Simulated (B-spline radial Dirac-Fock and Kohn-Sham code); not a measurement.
# What relativity does to the binding energies of Cf²²⁺

System: californium as Cf²²⁺, configuration [Xe] 4f14 5d8.

Both columns are ΔSCF binding energies of the configuration average from a B-spline atomic structure program: non-relativistic Hartree-Fock with a point nucleus, and Dirac-Fock with a finite nucleus and the Coulomb interaction alone, averaged over the two j levels with weights 2j+1.

```
shell  Hartree-Fock (eV)  Dirac-Fock (eV)  shift (eV)  shift (%)
   1s           115714.7         136393.9   +20679.23     +17.87
   2s            20908.6          26688.9    +5780.27     +27.65
   2p            20261.7          22269.2    +2007.49      +9.91
   3s             5825.2           7331.9    +1506.69     +25.87
   3p             5505.8           6088.9     +583.19     +10.59
   4s             1925.4           2351.6     +426.20     +22.14
   4p             1773.3           1934.0     +160.70      +9.06
   4f             1096.8           1050.0      -46.82      -4.27
   5s              795.5            917.4     +121.90     +15.32
   5p              727.8            771.9      +44.08      +6.06
   5d              607.8            604.9       -2.90      -0.48
```

Relativity binds 1s, 2s, 2p, 3s, 3p, 4s, 4p, 5s, 5p more strongly, among those listed most of all 2s in relative terms, and 4f, 5d more weakly, because the contracted s and p shells screen the nucleus better.

Values without a named source are computed, but for edge energies of neutral atoms, which are taken from tables.
